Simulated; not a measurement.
Basis sets compared for C₄H₄CuO₁₀²⁻ (relaxed from a model of cis-[Cu(H2O)2(ox)2]2-, whose bonding it doesn't keep). The state is a doublet with charge -2. Geometry r2SCAN-D4/def2-SVP. The program on 2 threads of AMD EPYC 7R13 on a shared host and a share (18 GiB) of an NVIDIA H100 80GB HBM3; times are rough, and most runs start from earlier orbitals.

```xyz
19

C    -0.104    1.742    1.983
C    -0.769    0.565    2.786
C     1.352   -1.673   -1.788
C     0.869   -2.860   -0.882
Cu    0.111   -0.561    0.412
O     0.140    1.945   -1.831
O    -1.949    0.397   -0.835
O     0.321    1.381    0.804
O    -0.032    2.874    2.444
O    -1.192    0.758    3.923
O    -0.832   -0.547    2.131
O     1.124   -0.500   -1.268
O     1.890   -1.869   -2.871
O     1.093   -4.021   -1.217
O     0.250   -2.490    0.190
H     0.624    1.090   -1.925
H     0.297    2.086   -0.870
H    -1.275    0.978   -1.268
H    -1.919    0.705    0.082
```

Single mean-field runs in def2-TZVP are fitted with def2-universal-jkfit. A multiply charged anion in the gas phase is held together partly by the finite basis. At PBE-D4/def2-SVP, PBE-D4/def2-TZVP, PBE0-D4/def2-SVP the highest occupied level of the charge -2 doublet lies above zero (up to 2.63 eV). The electron is either unbound and held by the finite basis, or the level is raised by self-interaction error. In the doublet geometry the species has come apart into loosely held pieces.

| level | functions | energy (Eh) | HOMO (eV) | LUMO (eV) | wall time |
| --- | --- | --- | --- | --- | --- |
| PBE-D4/def2-SVP | 247 | -2545.7516 | 2.63 | 3.56 | 8 s |
| PBE0-D4/def2-SVP | 247 | -2545.7198 | 0.28 | 4.57 | 7.5 s |

Problem. Estimate the rows for PBE-D4/def2-TZVP (with forces), PBE0-D4/def2-TZVP.

Solution. 
```tsv
level	functions	energy (Eh)	HOMO (eV)	LUMO (eV)	wall time
PBE-D4/def2-TZVP (with forces)	503	-2547.0794	2.08	3.04	7.5 s
PBE0-D4/def2-TZVP	503	-2547.0310	-0.13	4.36	8 s
```
